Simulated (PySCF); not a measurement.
NICS in one family of compounds.

Probes without a nucleus sit at each ring's centroid and 1 Å off its mean plane on both sides; NICS is minus the shielding there, NICSzz its component along the normal. Level: GIAO PBE0/pcSseg-1 (PySCF, non-relativistic, gas phase) on the GFN2-xTB geometries, one conformer each. Atom numbers follow the mapped SMILES.

Task: Order these rings by mean NICS(1)zz, lowest (most negative) first (ppm).
A. ring C3–O4–C5–C7–P8 in `[CH3:1][O:2][c:3]1[o:4][c:5]([CH3:6])[cH:7][p:8]1`
B. ring C3–P4–C5–O10–C11 in `[CH3:1][O:2][c:3]1[p:4][c:5]([C:6]([F:7])([F:8])[F:9])[o:10][c:11]1[CH3:12]`
C. ring C2–C3–P4–C5–O8 in `[CH3:1][c:2]1[cH:3][p:4][c:5]([C:6]#[N:7])[o:8]1`

Result: C (-24.5), B (-22.9), A (-20.2).

```csv
SMILES,ring,NICS(0),NICS(1),NICS(1)zz,HOMA,rms pucker (Å),ring atoms with four or more neighbours
Cc1cpc(C#N)o1,5-membered ring with O and P; formal bonds all aromatic,-11.5,-10.9,-24.5,0.47,0.00,0
COc1pc(C(F)(F)F)oc1C,5-membered ring with O and P; formal bonds all aromatic,-12.0,-10.7,-22.9,0.46,0.00,0
COc1oc(C)cp1,5-membered ring with O and P; formal bonds all aromatic,-10.8,-9.2,-20.2,0.39,0.00,0
```

NICS(0) gives another order. The isotropic NICS(1) gives the same order. HOMA uses Krygowski's 1993 parameters. NICS(1) and NICS(1)zz are means over the two faces.

Timing: 3 timed runs behind this (PBE0/pcSseg-1 NMR shielding; inputs of 12 to 18 atoms) took 30 s to 2.8 min of wall time each, on one thread of Arm Neoverse V1 (where recorded). Some hosts were shared with other jobs, which can slow a run.
